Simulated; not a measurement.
The numbers below are computed, except where a source is named.
Th+, 89 electrons, occupied as [Rn] 6d(up 0.625, down 0.375) 7s2 (fractional occupations, a model configuration). Code: a radial shooting solver on a logarithmic mesh with Libxc functionals. Model: scalar-relativistic Kohn-Sham, r2SCAN, spin-polarised, spherical densities, finite nucleus; meta-GGA in the generalised Kohn-Sham scheme; Fermi nuclear charge, rms radius 5.7848 fm.

Radial electron density D(r) = 4 pi r^2 rho(r):

r (bohr),D(r) (e/bohr),spin D(r)
0.0008972,16.99,0.00000454
0.001236,25.94,0.00000676
0.001688,38.28,0.00000958
0.002324,55.23,0.0000128
0.003176,75.66,0.0000152
0.004373,98.51,0.0000137
0.005974,118.0,0.00000222
0.008228,128.7,-0.0000313
0.01124,125.8,-0.0000995
0.01548,115.7,-0.000208
0.02132,117.6,-0.000295
0.02912,144.5,-0.000130
0.0401,174.0,0.000775
0.05479,163.7,0.00271
0.07545,138.7,0.00472
0.1031,158.8,0.00383
0.142,157.8,0.000190
0.1939,106.1,0.00202
0.2671,114.0,0.00864
0.3648,104.3,0.00322
0.5024,50.71,0.00269
0.6864,36.36,0.0228
0.9453,23.19,0.00983
1.291,11.46,-0.000331
1.778,6.924,0.0720
2.43,3.132,0.121
3.346,1.358,0.0761
4.571,0.5572,0.0181
6.295,0.09115,0.000221
8.6,0.004207,-0.0000880

D(r) has 4 maxima, at r = 0.00898, 0.0438, 0.122, 0.304 bohr, and minima at 0.0179, 0.0773, 0.215 bohr, inside which lie 1.85, 10.88, 29.99 electrons.

Run time: the run behind this took 0.37 s (wall time) on one thread (processor not recorded).
